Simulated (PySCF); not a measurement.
PySCF input for C3H5O, SMILES CC[C]=O, multiplicity 2, M06-2X/def2-TZVPD. Coordinates come from a r2SCAN-D4/def2-SVP optimisation. The isomer is the one that the SMILES or the coordinates give; other isomers of the formula were not compared. Other conformers were not sampled.

```python
import numpy as np
from pyscf import gto, scf, dft, lo
from pyscf.data import radii
from pyscf.prop.polarizability import uks as pol

mol = gto.M(
    atom='''
    C    -1.74720591   -0.11131149   -0.19636064
    C    -0.28211626   -0.43756760   -0.44972923
    C     0.68745473    0.49119599    0.24651036
    O     1.81077378    0.27953327    0.56021689
    H    -2.40055830   -0.78761674   -0.76682122
    H    -1.99897881   -0.21717331    0.86987458
    H    -1.97729970    0.92290368   -0.49365634
    H    -0.02040982   -1.47540022   -0.16949859
    H    -0.03773889   -0.33288108   -1.52415659
    ''',
    basis='def2-TZVPD',
    charge=0,
    spin=1,
    max_memory=1600,
    verbose=4,
)
mf = dft.UKS(mol, xc='m06-2x').density_fit(auxbasis='def2-universal-jkfit')
mf.grids.level = 4
mf.conv_tol = 1e-10
mf.max_cycle = 100
mf.kernel()
fine, coarse = mf.grids, dft.Grids(mol).set(level=1).build(with_non0tab=True)
for _ in range(3):  # follow internal instabilities
    mf.grids = coarse
    mo, _, stable, _ = mf.stability(return_status=True, nroots=4)
    mf.grids = fine
    if stable:
        break
    mf.kernel(mf.make_rdm1(mo, mf.mo_occ))
mf.analyze()

dm = mf.make_rdm1()
dma, dmb = (dm[0], dm[1]) if dm.ndim == 3 else (dm / 2, dm / 2)
S, Zs, sl = mol.intor('int1e_ovlp'), mol.atom_charges(), mol.aoslice_by_atom()[:, 2:]
def atom_sum(d, blocks=sl):
    return np.array([d[p0:p1].sum() for p0, p1 in blocks])
pop = {'Mulliken': (atom_sum(np.diag(dma @ S)), atom_sum(np.diag(dmb @ S)))}
for name, c in (('lowdin', lo.orth_ao(mol, 'lowdin', pre_orth_ao=None)), ('meta_lowdin', lo.orth_ao(mol, 'meta_lowdin'))):
    c = S @ c
    pop[name] = (atom_sum(np.diag(c.T @ dma @ c)), atom_sum(np.diag(c.T @ dmb @ c)))

for name, (a, b) in pop.items():
    print(name, 'charges', (Zs - a - b).round(4), 'spin', (a - b).round(4))
PS, RS = (dma + dmb) @ S, (dma - dmb) @ S
mayer = np.array([[(PS[a:b, c:d] * PS[c:d, a:b].T + RS[a:b, c:d] * RS[c:d, a:b].T).sum() for c, d in sl] for a, b in sl])
c = S @ lo.orth_ao(mol, 'lowdin', pre_orth_ao=None)
wa, wb = c.T @ dma @ c, c.T @ dmb @ c
wiberg = np.array([[2 * (wa[a:b, e:f]**2 + wb[a:b, e:f]**2).sum() for e, f in sl] for a, b in sl])
for i in range(mol.natm):
    for j in range(i):
        if max(mayer[i, j], wiberg[i, j]) > 0.1:
            print(f'bond order {mol.atom_symbol(j)}{j + 1}-{mol.atom_symbol(i)}{i + 1}: Mayer {mayer[i, j]:.3f}, Wiberg (Lowdin) {wiberg[i, j]:.3f}')
# multipoles about the centre of nuclear charge
Zn = np.array([gto.charge(mol.atom_pure_symbol(i)) for i in range(mol.natm)])
O = Zn @ mol.atom_coords() / Zn.sum()
R = mol.atom_coords() - O
with mol.with_common_orig(O):
    r, rr = mol.intor('int1e_r'), mol.intor('int1e_rr').reshape(3, 3, mol.nao, mol.nao)
dip = (Zs @ R - np.einsum('xij,ij->x', r, dma + dmb)) * 2.541746473
q2 = np.einsum('a,ax,ay->xy', Zs, R, R) - np.einsum('xyij,ij->xy', rr, dma + dmb)
quad = (1.5 * q2 - 0.5 * np.trace(q2) * np.eye(3)) * 1.3450342
print('dipole / D', dip.round(4), 'traceless quadrupole (Buckingham) / D A', quad.round(4))
# charges fitted to the electrostatic potential on shells of 1.4 to 2.0 van der Waals radii
rv = radii.VDW[Zn]
leb = dft.LebedevGrid.MakeAngularGrid(50)[:, :3]
pts = np.vstack([p for s in (1.4, 1.6, 1.8, 2.0) for i in range(mol.natm) for p in [mol.atom_coord(i) + s * rv[i] * leb]
                 for p in [p[(np.linalg.norm(p[:, None] - mol.atom_coords(), axis=2) >= s * rv - 1e-6).all(1)]]])
A = 1 / np.linalg.norm(pts[:, None] - mol.atom_coords(), axis=2)
V = A @ Zs - np.hstack([np.einsum('gij,ij->g', mol.intor('int1e_grids', grids=p), dma + dmb) for p in np.array_split(pts, 40)])
n = mol.natm
esp = np.linalg.solve(np.block([[A.T @ A, np.ones((n, 1))], [np.ones((1, n)), np.zeros((1, 1))]]), np.r_[A.T @ V, mol.charge])[:n]
print('ESP charges', esp.round(4))
p = pol.Polarizability(mf)
p.max_cycle_cphf = 60
try:
    alpha = p.polarizability()
except RuntimeError as err:
    print('polarisability failed:', err)
```

Output:

```
PySCF version 2.14.0

[INPUT] verbose = 4
[INPUT] num. atoms = 9
[INPUT] num. electrons = 31
[INPUT] charge = 0
[INPUT] spin (= nelec alpha-beta = 2S) = 1
[INPUT] symmetry False subgroup None
[INPUT] Mole.unit = angstrom
[INPUT] Symbol           X                Y                Z      unit          X                Y                Z       unit  Magmom
[INPUT]  1 C     -1.747205910000  -0.111311490000  -0.196360640000 AA   -3.301740653121  -0.210348230617  -0.371067831244 Bohr   0.0
[INPUT]  2 C     -0.282116260000  -0.437567600000  -0.449729230000 AA   -0.533122466687  -0.826882924983  -0.849865074912 Bohr   0.0
[INPUT]  3 C      0.687454730000   0.491195990000   0.246510360000 AA    1.299101162737   0.928225894585   0.465837067268 Bohr   0.0
[INPUT]  4 O      1.810773780000   0.279533270000   0.560216890000 AA    3.421866517743   0.528241323004   1.058656492456 Bohr   0.0
[INPUT]  5 H     -2.400558300000  -0.787616740000  -0.766821220000 AA   -4.536397733051  -1.488379929723  -1.449082092305 Bohr   0.0
[INPUT]  6 H     -1.998978810000  -0.217173310000   0.869874580000 AA   -3.777522479709  -0.410398077465   1.643824718921 Bohr   0.0
[INPUT]  7 H     -1.977299700000   0.922903680000  -0.493656340000 AA   -3.736554899185   1.744035194553  -0.932875282255 Bohr   0.0
[INPUT]  8 H     -0.020409820000  -1.475400220000  -0.169498590000 AA   -0.038568970052  -2.788102339923  -0.320305913600 Bohr   0.0
[INPUT]  9 H     -0.037738890000  -0.332881080000  -1.524156590000 AA   -0.071316166345  -0.629054073249  -2.880238526051 Bohr   0.0

nuclear repulsion = 107.803532889025
number of shells = 78
number of NR pGTOs = 266
number of NR cGTOs = 196
basis = def2-TZVPD
ecp = {}


[settings echo left out]
init E= -192.86616329408
  alpha nocc = 16  HOMO = -0.148779746411737  LUMO = -0.0530048079047774
  beta  nocc = 15  HOMO = -0.384534631768879  LUMO = -0.148779746411734

WARN: HOMO -0.148779746411737 >= LUMO -0.148779746411734

cycle= 1 E= -192.381898235767  delta_E= 0.484  |g|= 0.472  |ddm|= 1.97
  alpha nocc = 16  HOMO = -0.211137624460484  LUMO = 0.00874311116562921
  beta  nocc = 15  HOMO = -0.368014334642162  LUMO = -0.0526772975945349
  HOMO = -0.21113762446  LUMO = -0.0526772975945  gap/eV = 4.31193
cycle= 2 E= -192.201635032661  delta_E= 0.18  |g|= 0.875  |ddm|= 0.972
  alpha nocc = 16  HOMO = -0.248656071043978  LUMO = 0.0119608614050314
  beta  nocc = 15  HOMO = -0.415178842866051  LUMO = -0.0484421332872707
  HOMO = -0.248656071044  LUMO = -0.0484421332873  gap/eV = 5.44810
cycle= 3 E= -192.477125841348  delta_E= -0.275  |g|= 0.0438  |ddm|= 0.526
  alpha nocc = 16  HOMO = -0.255256207239221  LUMO = 0.0145808085513754
  beta  nocc = 15  HOMO = -0.420182389722162  LUMO = -0.0460238246164941
  HOMO = -0.255256207239  LUMO = -0.0460238246165  gap/eV = 5.69350
cycle= 4 E= -192.477975969341  delta_E= -0.00085  |g|= 0.0281  |ddm|= 0.182
  alpha nocc = 16  HOMO = -0.256334285267812  LUMO = 0.0163427551392562
  beta  nocc = 15  HOMO = -0.416933860661593  LUMO = -0.0436937798195238
  HOMO = -0.256334285268  LUMO = -0.0436937798195  gap/eV = 5.78624
cycle= 5 E= -192.478380779518  delta_E= -0.000405  |g|= 0.00574  |ddm|= 0.0706
  alpha nocc = 16  HOMO = -0.256483976599736  LUMO = 0.0168567535835846
  beta  nocc = 15  HOMO = -0.416966901788052  LUMO = -0.042749961765189
  HOMO = -0.2564839766  LUMO = -0.0427499617652  gap/eV = 5.81600
cycle= 6 E= -192.478408390692  delta_E= -2.76e-05  |g|= 0.00166  |ddm|= 0.0279
  alpha nocc = 16  HOMO = -0.257012031335695  LUMO = 0.0168351046995181
  beta  nocc = 15  HOMO = -0.416812265828853  LUMO = -0.0427543799851016
  HOMO = -0.257012031336  LUMO = -0.0427543799851  gap/eV = 5.83025
cycle= 7 E= -192.478411588888  delta_E= -3.2e-06  |g|= 0.000593  |ddm|= 0.0116
  alpha nocc = 16  HOMO = -0.256971577632644  LUMO = 0.0169414939794647
  beta  nocc = 15  HOMO = -0.416734270860691  LUMO = -0.0425896198064528
  HOMO = -0.256971577633  LUMO = -0.0425896198065  gap/eV = 5.83363
cycle= 8 E= -192.478411978338  delta_E= -3.89e-07  |g|= 0.000251  |ddm|= 0.00333
  alpha nocc = 16  HOMO = -0.257007815734724  LUMO = 0.0169421336792837
  beta  nocc = 15  HOMO = -0.416736614707703  LUMO = -0.0425796282867807
  HOMO = -0.257007815735  LUMO = -0.0425796282868  gap/eV = 5.83489
cycle= 9 E= -192.47841206064  delta_E= -8.23e-08  |g|= 0.000108  |ddm|= 0.00131
  alpha nocc = 16  HOMO = -0.25701936276176  LUMO = 0.0169435003281682
  beta  nocc = 15  HOMO = -0.416739489337262  LUMO = -0.042583281958418
  HOMO = -0.257019362762  LUMO = -0.0425832819584  gap/eV = 5.83510
cycle= 10 E= -192.478412088119  delta_E= -2.75e-08  |g|= 5.97e-05  |ddm|= 0.000584
  alpha nocc = 16  HOMO = -0.257010463751193  LUMO = 0.016951758479197
  beta  nocc = 15  HOMO = -0.416732797542984  LUMO = -0.0425740680403841
  HOMO = -0.257010463751  LUMO = -0.0425740680404  gap/eV = 5.83511
cycle= 11 E= -192.478412099832  delta_E= -1.17e-08  |g|= 3.51e-05  |ddm|= 0.000319
  alpha nocc = 16  HOMO = -0.257015339386186  LUMO = 0.0169489644700734
[...]
pop of  1 C 5dyz      0.00031 | 0.00008
pop of  1 C 5dz^2     0.00008 | 0.00005
pop of  1 C 5dxz      0.00026 | 0.00024
pop of  1 C 5dx2-y2    0.00057 | 0.00020
pop of  1 C 4f-3      0.00029 | 0.00018
pop of  1 C 4f-2      0.00007 | 0.00003
pop of  1 C 4f-1      0.00006 | 0.00005
pop of  1 C 4f+0      0.00041 | 0.00031
pop of  1 C 4f+1      0.00008 | 0.00008
pop of  1 C 4f+2      0.00004 | 0.00003
pop of  1 C 4f+3      0.00024 | 0.00017
pop of  2 C 1s        0.99998 | 0.99997
pop of  2 C 2s        0.65501 | 0.50763
pop of  2 C 3s        0.01232 | 0.00409
pop of  2 C 4s        0.00036 | 0.00027
pop of  2 C 5s        0.00021 | 0.00017
pop of  2 C 6s        0.00014 | 0.00006
pop of  2 C 2px       0.45509 | 0.41238
pop of  2 C 2py       0.68596 | 0.31732
pop of  2 C 2pz       0.35801 | 0.32295
pop of  2 C 3px       0.00517 | 0.00485
pop of  2 C 3py       0.00304 | 0.00095
pop of  2 C 3pz       0.00195 | 0.00154
pop of  2 C 4px       0.00092 | 0.00090
pop of  2 C 4py       0.00023 | 0.00008
pop of  2 C 4pz       0.00013 | 0.00010
pop of  2 C 3dxy      0.00328 | 0.00234
pop of  2 C 3dyz      0.00101 | 0.00074
pop of  2 C 3dz^2     0.00068 | 0.00087
pop of  2 C 3dxz      0.00212 | 0.00151
pop of  2 C 3dx2-y2    0.00137 | 0.00132
pop of  2 C 4dxy      0.00086 | 0.00020
pop of  2 C 4dyz      0.00014 | 0.00008
pop of  2 C 4dz^2     0.00012 | 0.00008
pop of  2 C 4dxz      0.00036 | 0.00020
pop of  2 C 4dx2-y2    0.00028 | 0.00015
pop of  2 C 5dxy      0.00078 | 0.00011
pop of  2 C 5dyz      0.00004 | 0.00004
pop of  2 C 5dz^2     0.00011 | 0.00007
pop of  2 C 5dxz      0.00031 | 0.00012
pop of  2 C 5dx2-y2    0.00036 | 0.00010
pop of  2 C 4f-3      0.00027 | 0.00024
pop of  2 C 4f-2      0.00016 | 0.00015
pop of  2 C 4f-1      0.00001 | 0.00001
pop of  2 C 4f+0      0.00012 | 0.00012
pop of  2 C 4f+1      0.00017 | 0.00015
pop of  2 C 4f+2      0.00023 | 0.00023
pop of  2 C 4f+3      0.00028 | 0.00029
pop of  3 O 1s        0.99999 | 0.99999
pop of  3 O 2s        0.83722 | 0.83288
pop of  3 O 3s        0.00504 | 0.00416
pop of  3 O 4s        0.00098 | 0.00023
pop of  3 O 5s        0.00104 | 0.00012
pop of  3 O 6s        0.00044 | 0.00008
pop of  3 O 2px       0.75879 | 0.76470
pop of  3 O 2py       0.92201 | 0.68184
pop of  3 O 2pz       0.73228 | 0.71913
pop of  3 O 3px       0.00085 | 0.00055
pop of  3 O 3py       0.00257 | 0.00084
pop of  3 O 3pz       0.00099 | 0.00046
pop of  3 O 4px       0.00050 | 0.00009
pop of  3 O 4py       0.00099 | 0.00015
pop of  3 O 4pz       0.00017 | 0.00017
pop of  3 O 5px       0.00030 | 0.00011
pop of  3 O 5py       0.00023 | 0.00003
pop of  3 O 5pz       0.00003 | 0.00003
pop of  3 O 3dxy      0.00137 | 0.00172
pop of  3 O 3dyz      0.00017 | 0.00020
pop of  3 O 3dz^2     0.00127 | 0.00122
pop of  3 O 3dxz      0.00247 | 0.00254
pop of  3 O 3dx2-y2    0.00370 | 0.00349
pop of  3 O 4dxy      0.00011 | 0.00006
pop of  3 O 4dyz      0.00003 | 0.00001
pop of  3 O 4dz^2     0.00015 | 0.00013
pop of  3 O 4dxz      0.00031 | 0.00020
pop of  3 O 4dx2-y2    0.00055 | 0.00042
pop of  3 O 5dxy      0.00084 | 0.00009
pop of  3 O 5dyz      0.00010 | 0.00003
pop of  3 O 5dz^2     0.00005 | 0.00004
pop of  3 O 5dxz      0.00029 | 0.00011
pop of  3 O 5dx2-y2    0.00012 | 0.00007
pop of  3 O 4f-3      0.00016 | 0.00011
pop of  3 O 4f-2      0.00003 | 0.00003
pop of  3 O 4f-1      0.00001 | 0.00000
pop of  3 O 4f+0      0.00007 | 0.00006
pop of  3 O 4f+1      0.00011 | 0.00010
pop of  3 O 4f+2      0.00013 | 0.00014
pop of  3 O 4f+3      0.00020 | 0.00022
pop of  4 H 1s        0.43702 | 0.43807
pop of  4 H 2s        0.00159 | 0.00155
pop of  4 H 3s        0.00109 | 0.00109
pop of  4 H 2px       0.00037 | 0.00029
pop of  4 H 2py       0.00018 | 0.00017
pop of  4 H 2pz       0.00014 | 0.00014
pop of  4 H 3px       0.00023 | 0.00018
pop of  4 H 3py       0.00017 | 0.00017
pop of  4 H 3pz       0.00019 | 0.00018
pop of  5 H 1s        0.43866 | 0.43797
pop of  5 H 2s        0.00188 | 0.00155
pop of  5 H 3s        0.00111 | 0.00111
pop of  5 H 2px       0.00021 | 0.00013
pop of  5 H 2py       0.00011 | 0.00005
pop of  5 H 2pz       0.00043 | 0.00040
pop of  5 H 3px       0.00057 | 0.00028
pop of  5 H 3py       0.00034 | 0.00022
pop of  5 H 3pz       0.00009 | 0.00006
pop of  6 H 1s        0.43752 | 0.43688
pop of  6 H 2s        0.00205 | 0.00152
pop of  6 H 3s        0.00114 | 0.00113
pop of  6 H 2px       0.00033 | 0.00013
pop of  6 H 2py       0.00049 | 0.00039
pop of  6 H 2pz       0.00014 | 0.00007
pop of  6 H 3px       0.00075 | 0.00027
pop of  6 H 3py       0.00022 | 0.00006
pop of  6 H 3pz       0.00031 | 0.00021
pop of  7 H 1s        0.44379 | 0.42153
pop of  7 H 2s        0.00302 | 0.00182
pop of  7 H 3s        0.00131 | 0.00118
pop of  7 H 2px       0.00020 | 0.00019
pop of  7 H 2py       0.00049 | 0.00050
pop of  7 H 2pz       0.00012 | 0.00010
pop of  7 H 3px       0.00073 | 0.00038
pop of  7 H 3py       0.00013 | 0.00011
pop of  7 H 3pz       0.00039 | 0.00027
pop of  8 H 1s        0.42542 | 0.42650
pop of  8 H 2s        0.00277 | 0.00177
pop of  8 H 3s        0.00120 | 0.00116
pop of  8 H 2px       0.00016 | 0.00014
pop of  8 H 2py       0.00008 | 0.00006
pop of  8 H 2pz       0.00052 | 0.00051
pop of  8 H 3px       0.00059 | 0.00038
pop of  8 H 3py       0.00043 | 0.00026
pop of  8 H 3pz       0.00013 | 0.00008
In total            16.00000 | 15.00000
 [note: PySCF takes these on meta-Lowdin orbitals]
 ** Mulliken atomic charges   ( Nelec_alpha | Nelec_beta ) **
charge of  0C =     -0.32291  (     3.16244      3.16047 )
charge of  1C =     -0.21986  (     3.16052      3.05934 )
charge of  2C =      0.22603  (     3.19158      2.58239 )
charge of  3O =     -0.29325  (     4.27666      4.01658 )
charge of  4H =      0.11718  (     0.44098      0.44184 )
charge of  5H =      0.11484  (     0.44339      0.44177 )
charge of  6H =      0.11639  (     0.44295      0.44066 )
charge of  7H =      0.12372  (     0.45018      0.42610 )
charge of  8H =      0.13784  (     0.43129      0.43087 )
Dipole moment(X, Y, Z, Debye): -2.27246, -1.05105, -1.18954
Mulliken charges [-1.0683 -0.1486  0.0508 -0.3232  0.285   0.3261  0.3245  0.2711  0.2827] spin [ 0.1054  0.1063  0.6833  0.2197 -0.0068 -0.035  -0.0601  0.0115 -0.0243]
lowdin charges [-0.1364 -0.255  -0.1534  0.0674  0.0759  0.0794  0.0791  0.1198  0.1231] spin [0.0128 0.1437 0.5342 0.2891 0.0006 0.0019 0.004  0.012  0.0016]
meta_lowdin charges [-0.3229 -0.2199  0.226  -0.2932  0.1172  0.1148  0.1164  0.1237  0.1378] spin [ 2.000e-03  1.012e-01  6.092e-01  2.601e-01 -9.000e-04  1.600e-03
  2.300e-03  2.410e-02  4.000e-04]
bond order C1-C2: Mayer 0.541, Wiberg (Lowdin) 1.392
bond order C1-C3: Mayer 0.136, Wiberg (Lowdin) 0.275
bond order C2-C3: Mayer 0.668, Wiberg (Lowdin) 1.314
bond order C2-O4: Mayer 0.048, Wiberg (Lowdin) 0.424
bond order C3-O4: Mayer 1.846, Wiberg (Lowdin) 3.156
bond order C1-H5: Mayer 0.978, Wiberg (Lowdin) 0.875
bond order C2-H5: Mayer -0.042, Wiberg (Lowdin) 0.168
bond order C1-H6: Mayer 0.961, Wiberg (Lowdin) 0.869
bond order C2-H6: Mayer -0.053, Wiberg (Lowdin) 0.166
bond order H5-H6: Mayer 0.040, Wiberg (Lowdin) 0.110
bond order C1-H7: Mayer 0.971, Wiberg (Lowdin) 0.866
bond order C2-H7: Mayer -0.050, Wiberg (Lowdin) 0.167
bond order H5-H7: Mayer 0.034, Wiberg (Lowdin) 0.109
bond order H6-H7: Mayer 0.043, Wiberg (Lowdin) 0.108
bond order C1-H8: Mayer -0.014, Wiberg (Lowdin) 0.145
bond order C2-H8: Mayer 0.873, Wiberg (Lowdin) 0.786
bond order C3-H8: Mayer 0.090, Wiberg (Lowdin) 0.161
bond order C1-H9: Mayer -0.021, Wiberg (Lowdin) 0.148
bond order C2-H9: Mayer 0.913, Wiberg (Lowdin) 0.776
bond order C3-H9: Mayer 0.040, Wiberg (Lowdin) 0.174
dipole / D [-2.2725 -1.051  -1.1895] traceless quadrupole (Buckingham) / D A [[-3.6116 -0.6268 -2.0233]
 [-0.6268  0.9588 -0.7886]
 [-2.0233 -0.7886  2.6527]]
ESP charges [-0.6064  0.3014 -0.0092 -0.2374  0.1481  0.1833  0.1429  0.0282  0.0491]
Isotropic polarizability 41.7956578972
Polarizability anisotropy 12.0500528991
```

Self-consistency was reached.

Cost: very roughly 7 core-minutes.
